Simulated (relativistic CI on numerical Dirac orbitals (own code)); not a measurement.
**What each ingredient does to the levels of Es93+**

Base calculation: Dirac-Coulomb-Breit CI, KLI orbitals optimised for each configuration, model QED (radiative potential, 1s self-energy scaled to tabulated hydrogen-like ionisation energies), unscaled Slater integrals.

Configuration list (outside the closed core 1s2): 2s2 2p2, 2s 2p3, 2p4, 2s2 2p 3s, 2s2 2p 3p, 2p3 3s, 2s2 2p 3d, 2p3 3p, 2p3 3d, 2s 2p2 3s, 2s 2p2 3p, 2s 2p2 3d, 2s2 2p 4s, 2s2 2p 4p, 2s2 2p 4d, 2s2 2p 4f, 2s2 3s2, 2s2 3s 3p, 2s2 3s 3d, 2s2 2p 5s, 2s2 3p2, 2s2 2p 5p, 2s2 2p 5d, 2s2 2p 5f, 2s2 2p 5g, 2s2 3p 3d, 2s 2p2 4s, 2s 2p 3s2, 2s2 3d2, 2s 2p2 4p, 2s 2p2 4d, 2s 2p2 4f, 2s 2p 3s 3p, 2s 2p 3s 3d, 2s 2p 3p2, 2s 2p 3p 3d. Levels of other configurations are missing.

The lowest level and the first level of each name with at least 55 % of one term (blank where a level has no safe partner in the second run):

```csv
Level,Base (eV),Shift (eV)
2s2 2p2 3P_0,0.0,0.0
2s2 2p2 3P_1,5775.9,+4.3
2s2 2p2 1D_2,5790.6,+0.8
2s2 2p2 3P_2,11635.5,+4.0
2s2 2p2 1S_0,11734.1,-3.5
2s 2p3 3D°_3,12071.1,+6.4
2s 2p3 3P°_0,12188.4,+0.1
2s 2p3 1D°_2,12223.6,-6.9
2s 2p3 3P°_1,12231.1,-5.8
2p4 3P_2,12758.3,+1.0
2p4 1S_0,12859.1,-6.9
2p4 3P_1,18580.0,+4.1
2p4 1D_2,18594.8,+0.6
2s2 2p 3s 3P°_0,21467.8,+2.7
2s2 2p 3s 3P°_1,21470.9,+1.8
2s2 2p 3p 3D_1,21607.7,+5.2
2s2 2p 3p 3P_0,21696.6,-2.4
2s 2p2 3s 3P_0,22011.9,-5.3
2s2 2p 3d 3F°_2,23442.4,+3.4
2p4 3P_0,24501.9,-0.1
2s2 2p 3s 3P°_2,27356.4,+4.1
2s2 2p 3s 1P°_1,27370.6,+2.7
```

At this charge energies of transitions that change n are usually good to better than 1 %, and those within a shell (Δn = 0) to a few per cent.

Question: One thing was changed in a second run, which moved the levels as shown. Which?
A. configuration mixing switched off
B. one mean potential for all configurations
C. valence Slater integrals scaled by 0.9
D. Breit term removed
E. QED terms removed

Answer: C. Valence Slater integrals scaled by 0.9. Scaling acts on the splittings between terms and on the mixing, and leaves the fine structure of pure LS terms nearly alone; in jj coupling it moves the levels of one term differently.

LS names give the leading component of a level, which can be under half, so a name can repeat, a term be missing and a line seem to break the LS rules.

Timing: of two timed runs behind this, the shorter needed 4.8 s of wall time and the longer 5.1 s, on one thread (processor not recorded).
